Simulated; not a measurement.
`F[C](=[Se])[InH2]` + `CC(C)(C)N` → `CC(C)(C)[NH][InH2]` + `FC=[Se]`  (ligand exchange at the In–C bond)

Program: an electronic-structure code. Geometries: PBE0-D4/def2-TZVP. ΔE: electronic, gas phase. CCSD(T)/CBS is the MP2 limit (def2-TZVPP, def2-QZVPP) plus CCSD(T) − MP2 in def2-TZVPP, frozen cores. Functionals use def2-TZVPP. Elements past krypton have def2 core potentials. For In, Se outer-core shells are correlated without core-valence functions, which leaves a few kJ/mol of doubt a bond. Scalar relativity is left out up to krypton. Each species was taken in one conformer, which may not be the lowest.

```
          level  ΔE (kJ/mol)  difference from CCSD(T)/CBS
        PBE0-D4         -8.7                          7.7
     r2SCANh-D4         -8.2                          8.2
       BHLYP-D4        -13.8                          2.6
       PBE-QIDH        -10.5                          5.9
           BLYP        -10.7                          5.7
        r2SCAN0         -6.0                         10.4
          BHLYP        -10.0                          6.4
   MP2/def2-SVP        -23.9                         -7.5
CCSD/def2-TZVPP        -17.5                         -1.1
 MP2/def2-QZVPP        -22.1                         -5.7
    CCSD(T)/CBS        -16.4                            0
```

Largest T1 diagnostic among the species: 0.018.

At CCSD(T), def2-SVP lies −4.7 kJ/mol from the extrapolated value and def2-TZVPP −1.3 kJ/mol. Leaving LDA and LC-ωPBE aside and taking each functional with its dispersion term where it has one, the values, not all of them listed here, spread over 11.2 kJ/mol, from CAM-B3LYP-D4 to r2SCAN0-D4. LDA lies −5.2 kJ/mol from PBE without D4. In def2-TZVPP, CCSD(T) changes the Hartree–Fock value by −11.8 kJ/mol (the triples alone add −0.2 kJ/mol) and MP2 changes it by −16.7 kJ/mol.

CCSD(T)/CBS has its own doubt, a few kJ/mol and more with outer-core shells, so smaller differences from it don't rank the levels.

Wall times of runs on species here (4 to 18 atoms): LC-wPBE/def2-TZVPP single point (3 runs), 1.4 to 4.8 s each on 2 to 4 threads, plus one NVIDIA H100 GPU for one of the runs; CCSD(T)/def2-SVP single point (4 runs), 1 to 10 s each on 2 to 4 threads, plus one NVIDIA H100 GPU for one of the runs; r2SCAN0-D4/def2-TZVPP single point (4 runs), 2.4 to 7.5 s each on 2 to 4 threads, plus one NVIDIA H100 GPU for one of the runs; PBE0-D4/def2-TZVP vibrational analysis (3 runs), 20 s to 5.1 min each on 2 to 4 threads. They ran on Arm Neoverse V1 or Arm Neoverse V2 (where recorded). Some hosts and some GPUs were shared, and the program was a development build.
